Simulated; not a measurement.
Nudged elastic band run: CH$_{6}$SSiTe

The input (input.yaml):

```yaml
crystal:
  periodic: [false, false, false]
  atoms:
    - { symbol: C, position_ang: [-1.280061, 1.147293, -0.746037] }
    - { symbol: Te, position_ang: [-1.750829, -0.843557, 0.032432] }
    - { symbol: Si, position_ang: [0.596024, -1.230169, 0.854062] }
    - { symbol: S, position_ang: [2.116585, -0.827943, -0.652666] }
    - { symbol: H, position_ang: [-0.348886, 1.073894, -1.337448] }
    - { symbol: H, position_ang: [-1.172618, 1.866462, 0.085544] }
    - { symbol: H, position_ang: [-2.122688, 1.441602, -1.39777] }
    - { symbol: H, position_ang: [0.658126, -2.682566, 1.233481] }
    - { symbol: H, position_ang: [0.941206, -0.374156, 2.043656] }
    - { symbol: H, position_ang: [2.446341, 0.37794, -0.112255] }
basis:
  gaussian: { orbitals: def2-SVP }
hamiltonian:
  xc: pbe
neb:
  order_check: false
  images: 9
  f_tol: 0.05
  max_iterations: 60
  final_atoms:
    - { symbol: C, position_ang: [-1.40203804, 1.35188634, -0.79415781] }
    - { symbol: Te, position_ang: [-1.90262156, -0.74427271, -0.3671123] }
    - { symbol: Si, position_ang: [-0.25021502, -1.39452503, 1.43597106] }
    - { symbol: S, position_ang: [1.98970074, -1.67619727, -0.13358223] }
    - { symbol: H, position_ang: [-0.63785196, 1.39510859, -1.59179666] }
    - { symbol: H, position_ang: [-1.0225731, 1.81414992, 0.13493985] }
    - { symbol: H, position_ang: [-2.3258774, 1.86203813, -1.12654342] }
    - { symbol: H, position_ang: [2.8047776, -2.25904911, 0.794221] }
    - { symbol: H, position_ang: [0.24832513, 0.06104222, 1.60562147] }
    - { symbol: H, position_ang: [2.58157361, -0.46138108, 0.04543804] }
  initial_path:
    images:
      - { positions_ang: [[-1.280061, 1.147293, -0.746037], [-1.750829, -0.843557, 0.032432], [0.596024, -1.230169, 0.854062], [2.116585, -0.827943, -0.652666], [-0.348886, 1.073894, -1.337448], [-1.172618, 1.866462, 0.085544], [-2.122688, 1.441602, -1.39777], [0.658126, -2.682566, 1.233481], [0.941206, -0.374156, 2.043656], [2.446341, 0.37794, -0.112255]] }
      - { positions_ang: [[-1.25281804, 1.13389772, -0.73315409], [-1.75494072, -0.84873541, -0.00872647], [0.53856328, -1.22178376, 0.90192284], [2.11103825, -0.90642078, -0.57036889], [-0.3388749, 1.07641095, -1.345814], [-1.12673751, 1.83641087, 0.11187639], [-2.09770817, 1.47825815, -1.3635575], [0.81559737, -2.61753586, 1.14336107], [0.85528026, -0.31411223, 2.05760552], [2.33380017, 0.33241036, -0.19014587]] }
      - { positions_ang: [[-1.22557507, 1.12050243, -0.72027119], [-1.75905243, -0.85391382, -0.04988494], [0.48110256, -1.21339851, 0.94978367], [2.10549151, -0.98489856, -0.48807178], [-0.3288638, 1.07892789, -1.35417999], [-1.08085701, 1.80635974, 0.13820878], [-2.07272835, 1.5149143, -1.32934499], [0.97306873, -2.55250572, 1.05324114], [0.76935452, -0.25406845, 2.07155504], [2.22125934, 0.28688071, -0.26803674]] }
      - { positions_ang: [[-1.19833211, 1.10710715, -0.70738828], [-1.76316415, -0.85909224, -0.09104341], [0.42364185, -1.20501327, 0.99764451], [2.09994476, -1.06337634, -0.40577466], [-0.31885269, 1.08144484, -1.36254599], [-1.03497652, 1.7763086, 0.16454117], [-2.04774852, 1.55157045, -1.29513249], [1.1305401, -2.48747558, 0.9631212], [0.68342878, -0.19402468, 2.08550456], [2.1087185, 0.24135107, -0.34592761]] }
      - { positions_ang: [[-1.17108914, 1.09371187, -0.69450538], [-1.76727586, -0.86427065, -0.13220188], [0.36618113, -1.19662802, 1.04550534], [2.09439802, -1.14185413, -0.32347755], [-0.30884159, 1.08396178, -1.37091198], [-0.98909602, 1.74625747, 0.19087356], [-2.0227687, 1.5882266, -1.26091998], [1.28801147, -2.42244544, 0.87300127], [0.59750303, -0.13398091, 2.09945408], [1.99617767, 0.19582142, -0.42381848]] }
      - { positions_ang: [[-1.14384618, 1.08031658, -0.68162247], [-1.77138758, -0.86944906, -0.17336035], [0.30872041, -1.18824278, 1.09336618], [2.08885127, -1.22033191, -0.24118044], [-0.29883049, 1.08647873, -1.37927798], [-0.94321553, 1.71620634, 0.21720595], [-1.99778887, 1.62488276, -1.22670748], [1.44548284, -2.3574153, 0.78288134], [0.51157729, -0.07393714, 2.11340361], [1.88363684, 0.15029178, -0.50170935]] }
      - { positions_ang: [[-1.19548455, 1.13463054, -0.70412954], [-1.79763437, -0.84441379, -0.21211074], [0.19693333, -1.22949923, 1.16188715], [2.06902116, -1.31150498, -0.2196608], [-0.36663478, 1.1482047, -1.42178172], [-0.95908704, 1.73579506, 0.20075273], [-2.06340658, 1.67231383, -1.20667467], [1.71734179, -2.33774206, 0.78514927], [0.45892686, -0.04694127, 2.01184718], [2.02322419, 0.02795721, -0.39227987]] }
      - { positions_ang: [[-1.24712292, 1.18894449, -0.72663661], [-1.82388117, -0.81937852, -0.25086113], [0.08514624, -1.27075568, 1.23040813], [2.04919106, -1.40267805, -0.19814116], [-0.43443908, 1.20993068, -1.46428545], [-0.97495856, 1.75538377, 0.18429951], [-2.12902429, 1.7197449, -1.18664186], [1.98920074, -2.31806882, 0.7874172], [0.40627643, -0.0199454, 1.91029075], [2.16281155, -0.09437737, -0.28285039]] }
      - { positions_ang: [[-1.2987613, 1.24325844, -0.74914367], [-1.85012796, -0.79434325, -0.28961152], [-0.02664085, -1.31201213, 1.29892911], [2.02936095, -1.49385113, -0.17662151], [-0.50224337, 1.27165665, -1.50678919], [-0.99083007, 1.77497249, 0.16784629], [-2.19464199, 1.76717598, -1.16660904], [2.26105969, -2.29839559, 0.78968514], [0.353626, 0.00705048, 1.80873433], [2.3023989, -0.21671194, -0.17342092]] }
      - { positions_ang: [[-1.35039967, 1.29757239, -0.77165074], [-1.87637476, -0.76930798, -0.32836191], [-0.13842793, -1.35326858, 1.36745008], [2.00953085, -1.5850242, -0.15510187], [-0.57004767, 1.33338262, -1.54929292], [-1.00670159, 1.79456121, 0.15139307], [-2.2602597, 1.81460705, -1.14657623], [2.53291864, -2.27872235, 0.79195307], [0.30097557, 0.03404635, 1.7071779], [2.44198625, -0.33904651, -0.06399144]] }
      - { positions_ang: [[-1.40203804, 1.35188634, -0.79415781], [-1.90262156, -0.74427271, -0.3671123], [-0.25021502, -1.39452503, 1.43597106], [1.98970074, -1.67619727, -0.13358223], [-0.63785196, 1.39510859, -1.59179666], [-1.0225731, 1.81414992, 0.13493985], [-2.3258774, 1.86203813, -1.12654342], [2.8047776, -2.25904911, 0.794221], [0.24832513, 0.06104222, 1.60562147], [2.58157361, -0.46138108, 0.04543804]] }
```

Launched with:

```bash
$ dft run input.yaml --threads 2 --pin off --max-ram 3072MiB --backend cpu --events-out ev --progress --plain --runs-dir out
```

Output, in part (warnings, iteration lines, the closing report on the highest movable image, with atoms numbered from 0):

```
NEB end point (image 0): max|allowed force component| = 1.004e-2 eV/Å (the criterion of neb.relax_end_points is 1.000e-2)
NEB end point (image 10): max|allowed force component| = 1.772e-2 eV/Å (the criterion of neb.relax_end_points is 1.000e-2)
NEB iter   1: max|band force component| = 4.363e0 eV/Å  barrier→ = 3.6542 eV  barrier← = 1.9549 eV  Δτ_max = 0.2000 Å  (333 SCF iters)
NEB iter   2: max|band force component| = 2.391e0 eV/Å  barrier→ = 2.8909 eV  barrier← = 1.1916 eV  Δτ_max = 0.2000 Å  (278 SCF iters)
NEB iter   3: max|band force component| = 1.523e0 eV/Å  barrier→ = 2.5120 eV  barrier← = 0.8127 eV  Δτ_max = 0.2000 Å  (277 SCF iters)
NEB iter   4: max|band force component| = 1.250e0 eV/Å  barrier→ = 2.4054 eV  barrier← = 0.7061 eV  Δτ_max = 0.2000 Å  (280 SCF iters)
NEB iter   5: max|band force component| = 7.820e-1 eV/Å  barrier→ = 2.3040 eV  barrier← = 0.6047 eV  Δτ_max = 0.1971 Å  (272 SCF iters)
NEB iter   6: max|band force component| = 5.283e-1 eV/Å  barrier→ = 2.1417 eV  barrier← = 0.4424 eV  Δτ_max = 0.2000 Å  (268 SCF iters)
NEB iter   7: max|band force component| = 5.530e-1 eV/Å  barrier→ = 2.0604 eV  barrier← = 0.3611 eV  Δτ_max = 0.1023 Å  (253 SCF iters)
NEB iter   8: max|band force component| = 4.634e-1 eV/Å  barrier→ = 2.1098 eV  barrier← = 0.4105 eV  CI = image 5  Δτ_max = 0.0999 Å  (257 SCF iters)
NEB iter   9: max|band force component| = 3.911e-1 eV/Å  barrier→ = 2.1204 eV  barrier← = 0.4211 eV  CI = image 5  Δτ_max = 0.0999 Å  (258 SCF iters)
NEB iter  10: max|band force component| = 4.483e-1 eV/Å  barrier→ = 2.1316 eV  barrier← = 0.4323 eV  CI = image 5  Δτ_max = 0.0501 Å  (258 SCF iters)
NEB iter  11: max|band force component| = 2.433e-1 eV/Å  barrier→ = 2.1262 eV  barrier← = 0.4269 eV  CI = image 5  Δτ_max = 0.0998 Å  (259 SCF iters)
NEB iter  12: max|band force component| = 1.642e-1 eV/Å  barrier→ = 2.1174 eV  barrier← = 0.4181 eV  CI = image 5  Δτ_max = 0.1966 Å  (259 SCF iters)
NEB iter  13: max|band force component| = 1.619e-1 eV/Å  barrier→ = 2.1135 eV  barrier← = 0.4142 eV  CI = image 5  Δτ_max = 0.1978 Å  (254 SCF iters)
NEB iter  14: max|band force component| = 1.491e-1 eV/Å  barrier→ = 2.1134 eV  barrier← = 0.4141 eV  CI = image 5  Δτ_max = 0.1390 Å  (257 SCF iters)
NEB iter  15: max|band force component| = 1.033e-1 eV/Å  barrier→ = 2.1131 eV  barrier← = 0.4138 eV  CI = image 5  Δτ_max = 0.0554 Å  (262 SCF iters)
NEB iter  16: max|band force component| = 4.515e-2 eV/Å  barrier→ = 2.1130 eV  barrier← = 0.4138 eV  CI = image 5  Δτ_max = 0.0000 Å  (523 SCF iters)
Total energy: -27122.59257155 eV, -996.7368926508 hartree
Atom 0 at    -1.411308     1.199911    -0.703411 Å, force     0.000870    -0.003313     0.017151 eV/Å
Atom 1 at    -1.861115    -0.848752    -0.068730 Å, force    -0.000970    -0.000601    -0.004744 eV/Å
Atom 2 at     0.242540    -1.221534     1.237786 Å, force     0.003685    -0.001285     0.001243 eV/Å
Atom 3 at     2.042195    -1.144182    -0.626682 Å, force     0.000084    -0.005162     0.002780 eV/Å
Atom 4 at    -0.438825     1.192433    -1.227598 Å, force    -0.001867     0.003153    -0.003008 eV/Å
Atom 5 at    -1.382044     1.860480     0.181076 Å, force     0.001248    -0.000325     0.002441 eV/Å
Atom 6 at    -2.219721     1.512311    -1.390188 Å, force    -0.000389    -0.000567    -0.009549 eV/Å
Atom 7 at     1.485058    -2.126069     0.610434 Å, force    -0.002578     0.010601    -0.001028 eV/Å
Atom 8 at     0.660521     0.143729     1.760123 Å, force     0.000819     0.000282    -0.006132 eV/Å
Atom 9 at     2.965900    -0.619527     0.230189 Å, force    -0.000902    -0.002784     0.000848 eV/Å
Dipole moment:     0.125042     0.290289     0.038056 e Å
```

It converged. A structure lower than the first end lies on the path between it and the top, so the climb from that side starts below the end, which may itself be a saddle point or a shallow side well. A structure lower than the last end lies on the path between it and the top, so the climb from that side starts below the end, which may itself be a saddle point or a shallow side well. A vibrational analysis at the climbing image gives one clearly imaginary mode, 684i cm⁻¹: a first-order saddle point. The orbitals stay closed-shell, which can raise the energy where a bond breaks towards radicals; this wasn't checked here.

Final band (atoms are numbered from 1 in the order of the input):

| image | path coordinate (Å) | energy (kJ/mol) | Si3–H8 (Å) | S4–H8 (Å) |
| --- | --- | --- | --- | --- |
| 0 | 0.00 | 0.0 | 1.50 | 3.02 |
| 1 | 0.56 | -0.6 | 1.50 | 3.08 |
| 2 | 1.13 | -0.3 | 1.50 | 3.09 |
| 3 | 1.69 | 17.9 | 1.49 | 2.79 |
| 4 | 2.25 | 125.2 | 1.49 | 2.21 |
| 5 | 2.82 | 203.9 | 1.66 | 1.67 |
| 6 | 3.51 | 179.7 | 2.43 | 1.37 |
| 7 | 4.21 | 162.4 | 3.07 | 1.36 |
| 8 | 4.91 | 162.0 | 3.21 | 1.36 |
| 9 | 5.60 | 163.5 | 3.23 | 1.36 |
| 10 | 6.30 | 164.0 | 3.24 | 1.37 |

Time of the run: 3.7 min on 2 threads of Intel(R) Xeon(R) 6975P-C (Granite Rapids), on a shared host, peak memory 0.18 GiB.
